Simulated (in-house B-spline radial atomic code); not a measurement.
Configurations of Cm IV (Cm3+), with energies counted from [Rn] (5f5/2)6 (5f7/2)1. All numbers are computed (Dirac-Hartree-Fock, average of each configuration as written; Fermi nucleus of rms radius 5.81532 fm) with a B-spline radial code for spherical atoms, not measured. Energies include first-order Breit, QED and recoil terms.

Occupations are held fixed; configurations that lie above the ionisation limit could autoionise.

```json
{"configuration": "[Rn] (5f5/2)1 (5f7/2)6", "E - E(ref) (eV)": "7.6748", "highest orbital": "5f7/2", "its <r> (bohr)": "1.194"}
{"configuration": "[Rn] (5f5/2)5 (5f7/2)1 (9d3/2)1", "E - E(ref) (eV)": "30.244", "highest orbital": "9d3/2", "its <r> (bohr)": "12.69"}
{"configuration": "[Xe] 4f14 5d10 (5f5/2)6 (5f7/2)1 6s2 (6p1/2)1 (6p3/2)4 8s1", "E - E(ref) (eV)": "50.728", "highest orbital": "8s1/2", "its <r> (bohr)": "5.748"}
{"configuration": "[Xe] 4f14 5d10 (5f5/2)6 (5f7/2)1 6s2 (6p1/2)1 (6p3/2)4 (8g7/2)1", "E - E(ref) (eV)": "61.779", "highest orbital": "8g7/2", "its <r> (bohr)": "21.3"}
{"configuration": "[Xe] 4f14 5d10 (5f5/2)6 (5f7/2)1 6s2 (6p1/2)1 (6p3/2)4 (10f5/2)1", "E - E(ref) (eV)": "61.871", "highest orbital": "10f5/2", "its <r> (bohr)": "23.06"}
{"configuration": "[Xe] 4f14 (5d3/2)4 (5d5/2)5 (5f5/2)6 (5f7/2)1 6s2 6p6 7s1", "E - E(ref) (eV)": "121.84", "highest orbital": "7s1/2", "its <r> (bohr)": "3.101"}
```

**Question.** Order these further configurations by energy, lowest first.
A. [Xe] 4f14 5d10 (5f5/2)5 (5f7/2)2 (5g7/2)1 6s2 (6p1/2)2 (6p3/2)3
B. [Xe] 4f14 (5d3/2)4 (5d5/2)5 (5f5/2)6 (5f7/2)2 6s2 6p6
C. [Xe] 4f14 (5d3/2)3 (5d5/2)6 (5f5/2)2 (5f7/2)5 6s2 6p6 9s1
D. [Xe] 4f14 5d10 (5f5/2)4 (5f7/2)3 6s2 (6p1/2)1 (6p3/2)4 10s1
E. [Rn] (5f5/2)4 (5f7/2)3

**Answer.** E (4.8296 eV), A (45.168 eV), D (63.241 eV), B (115.44 eV), C (160.55 eV).

**Question.** How far above the reference does [Xe] 4f14 (5d3/2)4 (5d5/2)5 (5f5/2)1 (5f7/2)6 6s2 6p6 (7g9/2)1 lie?

**Answer.** 157.96 eV; its least bound orbital is 7g9/2 with <r> = 15.71 bohr.

**Question.** How far above the reference does [Rn] (5f5/2)2 (5f7/2)4 8s1 lie?

**Answer.** 27.545 eV; its least bound orbital is 8s1/2 with <r> = 5.724 bohr.

Timing: 14 timed runs behind this needed 1.6 to 3.5 s of wall time each (median 1.6 s), on one thread (processor not recorded).
